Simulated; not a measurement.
`N[Si]1(Cl)CN1` + H–F → `N[Si]1(F)CN1` + HCl at 400 K and 1 bar (ligand exchange at the Si–Cl bond).

Program: an electronic-structure code. Geometries: PBE0-D4/def2-TZVP. ΔE: electronic, gas phase. CBS: MP2 limit from def2 TZ/QZ plus the TZ coupled-cluster correction, frozen cores. This one scheme is used for every species. One conformer a species, not always the lowest.

| species | CCSD(T)/CBS energy (Eh) | H − E (kJ/mol) | S (J/(mol·K)) |
| --- | --- | --- | --- |
| `N[Si]1(Cl)CN1` | -899.38484 | 218.2 | 374.1 |
| H–F | -100.39570 | 36.5 | 182.2 |
| `N[Si]1(F)CN1` | -539.41369 | 220.2 | 360.2 |
| HCl | -460.38127 | 29.6 | 195.4 |

H − E and S are ideal-gas, rigid-rotor, harmonic terms from PBE0-D4/def2-TZVP, for one conformer and one mirror image of each species. 1 Eh = 2625.50 kJ/mol, R = 8.31446 J/(mol·K).

**Question.** By hand: ΔE, ΔH, ΔS and ΔG.

**Answer.** ΔE = (-539.41369) + (-460.38127) − (-899.38484) − (-100.39570) = -0.01442 Eh = -37.9 kJ/mol. Δ(H − E) = 220.2 + 29.6 − 218.2 − 36.5 = -4.9, so ΔH = -42.8 kJ/mol. ΔS = 360.2 + 195.4 − 374.1 − 182.2 = -0.7 J/(mol·K). ΔG = -42.8 − 400 × (-0.7)/1000 = -42.5 kJ/mol.

**Question.** By hand: the equilibrium constant, and the temperature at which ΔG would vanish if ΔH and ΔS stayed fixed.

**Answer.** log₁₀ K = −ΔG/(RT ln 10) = 5.5. ΔG = 0 at ΔH/ΔS = 61143 K, far beyond where these terms or the molecules hold.

The number of gas molecules stays the same, so ΔS is small and ΔH decides. A doubt of 5 kJ/mol in ΔE shifts log₁₀ K by 0.7 here. Other conformers and mirror images would add mixing entropy, several J/(mol·K) or more a flexible species. These are equilibria of isolated gas molecules and say nothing of rates. Largest T1 diagnostic: 0.011 (customary marks: 0.02 for closed shells, 0.045 for open ones).

Wall times of runs on species here (2 to 10 atoms): PBE0-D4/def2-TZVP relaxation (4 runs), 0.65 s to 2 min each; PBE0-D4/def2-TZVP vibrational analysis (4 runs), 1.2 s to 2.9 min each. They ran on 2 to 4 threads of Intel Xeon 6975P-C or Intel Xeon Platinum 8259CL (where recorded). Some hosts were shared, so the times are rough. The program was a development build.
